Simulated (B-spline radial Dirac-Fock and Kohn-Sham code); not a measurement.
# Elastic scattering of 17 keV electrons by the No atom

Model: relativistic (Dirac) partial waves in the static field of the Dirac-Fock atom with Furness-McCarthy exchange, without polarisation or absorption potentials. Program: an atomic code on a B-spline grid.

Input file task.json (cfg lists n, l and occupation; rrms is the nuclear radius in fm):

```json
{"items": [{
  "Z": 102,
  "q": 0,
  "cfg": [[1, 0, 2], [2, 0, 2], [2, 1, 6], [3, 0, 2], [3, 1, 6], [3, 2, 10], [4, 0, 2], [4, 1, 6], [4, 2, 10], [4, 3, 14], [5, 0, 2], [5, 1, 6], [5, 2, 10], [5, 3, 14], [6, 0, 2], [6, 1, 6], [7, 0, 2]],
  "A": 259,
  "rrms": 5.8989,
  "do": "elastic",
  "energies": [[17000.0, 0]],
  "theta": [5, 10, 15, 20, 25, 30, 35, 40, 45, 50, 55, 60, 65, 70, 75, 80, 85, 90, 95, 100, 105, 110, 115, 120, 125, 130, 135, 140, 145, 150, 155, 160, 165, 170, 175]
}]}
```

Run with: `python xray2_run.py task.json out`

```
θ (°)  dσ/dΩ (a₀²/sr)  Sherman function
    5            19.0             0.000
   10            2.46             0.000
   15           0.758             0.005
   20           0.315             0.012
   25           0.161             0.011
   30          0.0961            -0.003
   35          0.0628            -0.028
   40          0.0438            -0.055
   45          0.0321            -0.071
   50          0.0244            -0.065
   55          0.0189            -0.035
   60          0.0149             0.020
   65          0.0119             0.092
   70         0.00949             0.173
   75         0.00761             0.251
   80         0.00612             0.312
   85         0.00496             0.337
   90         0.00410             0.310
   95         0.00350             0.216
  100         0.00315             0.061
  105         0.00301            -0.125
  110         0.00307            -0.296
  115         0.00330            -0.417
  120         0.00367            -0.478
  125         0.00416            -0.490
  130         0.00472            -0.469
  135         0.00534            -0.430
  140         0.00597            -0.381
  145         0.00660            -0.330
  150         0.00720            -0.278
  155         0.00775            -0.227
  160         0.00822            -0.179
  165         0.00860            -0.132
  170         0.00888            -0.087
  175         0.00905            -0.043
```

The total elastic cross section is 2.87 a₀², the first transport cross section 0.106 a₀² and the second, weighted with (3/2) sin²θ, 0.171 a₀². The mean deflection is ⟨1 − cos θ⟩ = 0.0369, and 1.0 % of the collisions scatter beyond 90°.

On this grid of angles the cross section has a minimum near 105°.

Values without a named source are computed, but for edge energies of neutral atoms, which are taken from tables.
